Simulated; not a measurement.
From GeH4 to GeH(CH3)3: predicting a member

Gas-phase molecules. On one Ge centre, n of the H ligands are replaced by CH3. The mean Ge–H bond length y in Å at PBE0-D4/def2-TZVP. The shapes are optimised at that level. Programs: an electronic-structure code.

```
  molecule  n  y (Å)
      GeH4  0  1.534
 GeH3(CH3)  1      ?
GeH2(CH3)2  2  1.544
 GeH(CH3)3  3  1.548
```

Fit y = c + s·n to the known rows and predict GeH3(CH3).


1. Means of the 3 rows: n = 1.66667, y = 1.5420.
2. Σ(Δn)² = 4.6667, Σ(Δn·Δy) = 0.022, so the slope is 0.022/4.6667 = 0.0047143.
3. Intercept: 1.5420 − (0.0047143) × 1.66667 = 1.5341. The largest residual of the fit is 0.0004.
4. GeH3(CH3): 1.5341 + (0.0047143) × 1 = 1.539 Å.

The run gave 1.539 Å, so the prediction is off by 0.000 Å: they agree to the digits shown. The steps per swap are +0.005, +0.005, +0.004 Å. Relativity is left out for Ge.

Timing: 4 timed runs behind this (PBE0-D4/def2-TZVP vibrational analysis; inputs of 5 to 14 atoms) needed 17 s to 4.2 min of wall time each, on 2 to 4 threads of Intel Xeon Platinum 8488C (where recorded). Some hosts were shared, and the program was a development build.
